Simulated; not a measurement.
Consider the ligand exchange at the Si–C bond: `C[Si](F)(F)Cl` + HCl → `F[Si](F)(Cl)Cl` + CH₄.

Calculated with an electronic-structure code (gas phase, PBE0-D4/def2-TZVP geometries, no zero-point term in ΔE). CCSD(T)/CBS is the MP2 limit (def2-TZVPP, def2-QZVPP) plus CCSD(T) − MP2 in def2-TZVPP, frozen cores. This one scheme is used for every species. DFT in def2-TZVPP. B3LYP here is the variant with VWN-RPA as its local correlation; programs differ in this. HSE06 is defined as in plane-wave codes.

| level | ΔE (kJ/mol) | difference from CCSD(T)/CBS |
| --- | --- | --- |
| LDA (SPW92) | -73.8 | 6.1 |
| PBE-D4 | -78.5 | 1.4 |
| revPBE-D4 | -79.4 | 0.5 |
| BLYP-D4 | -80.6 | -0.7 |
| r2SCAN-D4 | -83.7 | -3.8 |
| B97M-V | -86.5 | -6.6 |
| PBE0-D4 | -79.2 | 0.7 |
| B3LYP-D4 | -81.0 | -1.1 |
| r2SCANh-D4 | -83.4 | -3.5 |
| r2SCAN0-D4 | -83.0 | -3.1 |
| HSE06-D4 | -79.4 | 0.5 |
| BHLYP-D4 | -83.3 | -3.4 |
| CAM-B3LYP-D4 | -79.2 | 0.7 |
| ωB97M-V | -80.4 | -0.5 |
| B2PLYP | -82.1 | -2.2 |
| PBE-QIDH | -81.3 | -1.4 |
| PBE | -78.6 | 1.3 |
| revPBE | -79.7 | 0.2 |
| BLYP | -80.4 | -0.5 |
| r2SCAN | -84.0 | -4.1 |
| PBE0 | -79.2 | 0.7 |
| B3LYP | -80.8 | -0.9 |
| r2SCANh | -83.7 | -3.8 |
| HSE06 | -79.4 | 0.5 |
| BHLYP | -82.3 | -2.4 |
| LC-ωPBE | -77.1 | 2.8 |
| RPA@PBE/def2-TZVPP | -75.0 | 4.9 |
| HF/def2-SVP | -80.0 | -0.1 |
| MP2/def2-SVP | -81.6 | -1.7 |
| CCSD/def2-SVP | -78.0 | 1.9 |
| HF/def2-TZVPP | -85.2 | -5.3 |
| MP2/def2-TZVPP | -82.6 | -2.7 |
| CCSD/def2-TZVPP | -77.1 | 2.8 |
| CCSD(T)/def2-TZVPP | -77.5 | 2.4 |
| HF/def2-QZVPP | -85.8 | -5.9 |
| MP2/def2-QZVPP | -84.2 | -4.3 |
| SCS-MP2/def2-QZVPP | -83.5 | -3.6 |
| HF/CBS(def2) | -85.8 | -5.9 |
| MP2/CBS(def2) | -85.1 | -5.2 |
| CCSD/CBS(def2) | -79.6 | 0.3 |
| CCSD(T)/CBS | -79.9 | 0 |

Largest T1 diagnostic among the species: 0.011.

Leaving LDA and LC-ωPBE aside and taking each functional with its dispersion term where it has one, the values spread over 8.0 kJ/mol, from B97M-V to PBE-D4. LDA lies +4.7 kJ/mol from PBE without D4.

CCSD(T)/CBS has its own doubt, a few kJ/mol and more with outer-core shells, so smaller differences from it don't rank the levels.

Wall times of runs on species here (2 to 8 atoms): BLYP-D4/def2-TZVPP single point (4 runs), 0.2 to 2.2 s each on 2 to 4 threads; CAM-B3LYP-D4/def2-TZVPP single point (4 runs), 0.25 to 4.4 s each on 2 to 4 threads; B97M-V/def2-TZVPP single point (4 runs), 0.7 to 7 s each on 2 to 4 threads; PBE0-D4/def2-TZVP vibrational analysis (4 runs), 1.5 to 60 s each on 2 to 4 threads, plus one NVIDIA H100 GPU for one of the runs. They ran on AMD EPYC 7R13 or Intel Xeon Platinum 8488C (where recorded). Some hosts and some GPUs were shared, and the program was a development build.
